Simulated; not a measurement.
The numbers below are computed, except where a source is named.
Species: neutral chlorine. Configuration: [Ne] 3s2 3p5 (the NIST ground configuration).

Level of theory: scalar-relativistic Kohn-Sham, PBE, spin-unpolarised, spherical densities, point nucleus (a radial shooting solver on a logarithmic mesh with Libxc functionals).

Energy parts (eV):
total: -12556.240
kinetic: 12612.721
electron-nucleus: -29942.773
Hartree: 5537.687
exchange-correlation: -763.875

Orbitals (lengths in bohr, moments of r in powers of bohr):
| orbital | occ. | eigenvalue (eV) | <r^2> | <1/r> |
|---|---|---|---|---|
| 1s | 2 | -2751.308 | 0.01114 | 16.68 |
| 2s | 2 | -252.6971 | 0.2345 | 3.308 |
| 2p | 6 | -191.6294 | 0.2064 | 3.206 |
| 3s | 2 | -20.6920 | 2.745 | 0.9010 |
| 3p | 5 | -8.5952 | 4.103 | 0.7449 |

The highest occupied level is 3p at -8.595 eV. The density falls to 0.001 e/bohr^3 at r = 3.91 bohr. Summed over all electrons, <r^2> = 27.74 bohr^2, which gives a Langevin (diamagnetic) susceptibility term of -22 x 10^-6 cm^3/mol. For comparison, the ionisation energy in NIST's Atomic Spectra Database is 12.968 eV (measured). In exact Kohn-Sham theory the highest level is minus the ionisation energy, but local and semilocal functionals leave it too shallow, through self-interaction and a potential that decays too fast; potentials with the right tail come closer.

Beside tabulated values, note that spin-unpolarised runs miss the spin-polarisation part of the exchange energy of open shells.

Timing: the calculation behind this needed 0.1 s of wall time on one thread (processor not recorded).
